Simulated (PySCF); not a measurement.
Geometry (Å), atoms numbered from 1 in this order:
```xyz
23

C     2.930   -0.225    0.239
C     1.414   -0.069    0.321
C     0.720   -1.394   -0.043
C    -0.593   -1.709    0.673
C    -1.610   -0.580    0.742
S    -1.794    0.382   -0.804
O    -3.057    1.180   -0.626
C    -0.451    1.579   -0.467
C     0.976    1.083   -0.591
H     3.288   -1.009    0.923
H     3.448    0.711    0.497
H     3.238   -0.506   -0.782
H     1.158    0.192    1.365
H     1.410   -2.229    0.158
H     0.555   -1.411   -1.135
H    -0.380   -2.028    1.708
H    -1.053   -2.580    0.180
H    -1.396    0.152    1.536
H    -2.631   -0.953    0.910
H    -0.658    2.373   -1.201
H    -0.685    1.988    0.530
H     1.172    0.787   -1.638
H     1.629    1.952   -0.404
```

Geometry: PBE0-D3(BJ)/def2-SVP; GIAO absolute shieldings from PySCF 2.14.0 with density-fitted response routines, gas phase, non-relativistic, averaged over equivalent atoms.

At wB97X-D/pcSseg-1 (230 basis functions, 61 s wall time on 1 thread of an Arm Neoverse V1, shared host):
| atoms | σ (ppm) |
| --- | --- |
| C8 | 119.4 |
| C5 | 123.1 |
| C3 | 147.8 |
| C9 | 148.3 |
| C2 | 152.7 |
| C1 | 157.7 |
| C4 | 161.9 |
| S6 | 182.4 |
| O7 | 277.2 |
| H20 | 28.51 |
| H19 | 28.72 |
| H18 | 28.72 |
| H21 | 29.09 |
| H17 | 29.56 |
| H23 | 29.84 |
| H16 | 29.90 |
| H14 | 30.18 |
| H22 | 30.20 |
| H13 | 30.25 |
| H10/H11/H12 | 30.44 |
| H15 | 30.46 |

**Question.** What do these become at PBE0/pcSseg-1?

**Answer.** 
```json
{"atoms": "C8", "σ at PBE0/pcSseg-1": "118.7", "change": "-0.7"}
{"atoms": "C5", "σ at PBE0/pcSseg-1": "122.5", "change": "-0.6"}
{"atoms": "C3", "σ at PBE0/pcSseg-1": "147.1", "change": "-0.7"}
{"atoms": "C9", "σ at PBE0/pcSseg-1": "147.8", "change": "-0.5"}
{"atoms": "C2", "σ at PBE0/pcSseg-1": "152.0", "change": "-0.7"}
{"atoms": "C1", "σ at PBE0/pcSseg-1": "157.6", "change": "-0.1"}
{"atoms": "C4", "σ at PBE0/pcSseg-1": "161.4", "change": "-0.5"}
{"atoms": "S6", "σ at PBE0/pcSseg-1": "186.1", "change": "+3.7"}
{"atoms": "O7", "σ at PBE0/pcSseg-1": "270.4", "change": "-6.8"}
{"atoms": "H20", "σ at PBE0/pcSseg-1": "28.34", "change": "-0.17"}
{"atoms": "H19", "σ at PBE0/pcSseg-1": "28.57", "change": "-0.15"}
{"atoms": "H18", "σ at PBE0/pcSseg-1": "28.58", "change": "-0.14"}
{"atoms": "H21", "σ at PBE0/pcSseg-1": "28.98", "change": "-0.11"}
{"atoms": "H17", "σ at PBE0/pcSseg-1": "29.38", "change": "-0.18"}
{"atoms": "H23", "σ at PBE0/pcSseg-1": "29.65", "change": "-0.19"}
{"atoms": "H16", "σ at PBE0/pcSseg-1": "29.71", "change": "-0.19"}
{"atoms": "H14", "σ at PBE0/pcSseg-1": "30.03", "change": "-0.15"}
{"atoms": "H22", "σ at PBE0/pcSseg-1": "30.05", "change": "-0.15"}
{"atoms": "H13", "σ at PBE0/pcSseg-1": "30.07", "change": "-0.18"}
{"atoms": "H10/H11/H12", "σ at PBE0/pcSseg-1": "30.33", "change": "-0.11"}
{"atoms": "H15", "σ at PBE0/pcSseg-1": "30.30", "change": "-0.16"}
```

The largest change is at O7 (S=O oxygen). Cost: 230 basis functions, 54 s wall time on 1 thread of an Arm Neoverse V1, shared host. The order of the carbon signals is the same at both levels.
